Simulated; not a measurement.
Exchange energies: the exact (Fock) value of the Kohn-Sham orbitals and density-functional approximations, as 100 (|E| - |E exact|)/|E exact|, negative where the magnitude is too small. Species: Hs2+ [Rn] 5f14 6d5 7s1; Tl3+ [Xe] 4f14 5d10; As26+ [He] 2s2 2p3; Ra81+ [He] 2s2 2p3; Kr3+ [Ar] 3d10 4s2 4p3. Calculated with a radial shooting solver on a logarithmic mesh with Libxc functionals: non-relativistic Kohn-Sham, PBE, spin-polarised, spherical densities, point nucleus. Every spin shell is full or empty, so the densities are truly spherical. Functionals are evaluated on that one density, not self-consistently.

functional           Hs2+      Tl3+     As26+     Ra81+      Kr3+
exact (hartree)  -561.004  -351.504  -40.0445  -110.649  -92.7511
LDA                 -3.33     -3.80     -9.57     -9.44     -5.54
PBE                 -0.34     -0.36     -1.01     -1.02     -0.39
revPBE              -0.28     -0.27     -0.30     -0.33     -0.20
PW91                +0.02     +0.03     -0.62     -0.63     +0.04
PW86                -0.50     -0.41     +0.11     +0.05     +0.06
WC                  -0.56     -0.64     -2.29     -2.27     -0.96
SOGGA               -1.61     -1.81     -4.33     -4.29     -2.53
B86b                -0.04     -0.02     -0.31     -0.34     +0.09
G96                 +0.46     +0.45     -0.10     -0.09     +0.35
EV93                -0.59     -0.52     +1.87     +1.76     +0.05
TPSS                -0.51     -0.44     +0.05     +0.01     -0.08
Tao-Mo              -0.84     -0.85     -0.25     -0.32     -0.65
TASK                -1.61     -1.80     -2.54     -2.51     -2.41
MVS                 +0.02     +0.08     -0.47     -0.48     +0.05

Run times: 5 timed runs behind this took 0.13 to 0.53 s of wall time each (median 0.26 s), on one thread (processor not recorded).
